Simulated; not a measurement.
Someone meant to run R2SCAN/STO-3G on C4H9O, doublet, geometry from GFN2-xTB.

Here is a job for the program.
Input:
```yaml
crystal:
  periodic: [false, false, false]
  atoms:
    - {symbol: C, position_ang: [2.42925305, 0.25215257, -0.28320844]}
    - {symbol: C, position_ang: [1.19771399, -0.11159954, 0.45470576]}
    - {symbol: O, position_ang: [0.02113498, -0.00237585, -0.24192654]}
    - {symbol: C, position_ang: [-1.15676107, -0.21861340, 0.49688265]}
    - {symbol: C, position_ang: [-2.35106631, 0.00885784, -0.41613902]}
    - {symbol: H, position_ang: [2.30742479, 0.00140051, -1.33406557]}
    - {symbol: H, position_ang: [2.65549635, 1.32458697, -0.21792943]}
    - {symbol: H, position_ang: [3.28361976, -0.28815369, 0.12189991]}
    - {symbol: H, position_ang: [1.14846418, -0.02130956, 1.53031517]}
    - {symbol: H, position_ang: [-1.19215096, 0.47041816, 1.35493280]}
    - {symbol: H, position_ang: [-1.16646059, -1.24685935, 0.88998458]}
    - {symbol: H, position_ang: [-3.27395169, -0.15673431, 0.13234980]}
    - {symbol: H, position_ang: [-2.30764332, -0.67573691, -1.25872496]}
    - {symbol: H, position_ang: [-2.33871651, 1.02660997, -0.79679563]}
basis:
  gaussian:
    orbitals: STO-3G
hamiltonian:
  xc: r2scan
magnetization: {spin_polarized: true, initial_magnetization: 1}
accuracy: tight
```

It wrote (shortened):

```
Error: YAML parse error: error: line 24 column 1: unknown variant `tight`, expected one of low, medium, high
  --> <input>:24:1
   |
22 |   xc: r2scan
23 | magnetization: {spin_polarized: true, initial_magnetization: 1}
24 | accuracy: tight
   | ^ unknown variant `tight`, expected one of low, medium, high
```

Question: Find the mistake and give the fix.

Answer: accuracy has a value that isn't offered. The program stops before any SCF cycle: `Error: YAML parse error: error: line 24 column 1: unknown variant 'tight', expected one of low, medium, high`. Mend: low, medium or high.
```diff
 magnetization: {spin_polarized: true, initial_magnetization: 1}
-accuracy: tight
```
The mended run converges to -229.95741 Eh.
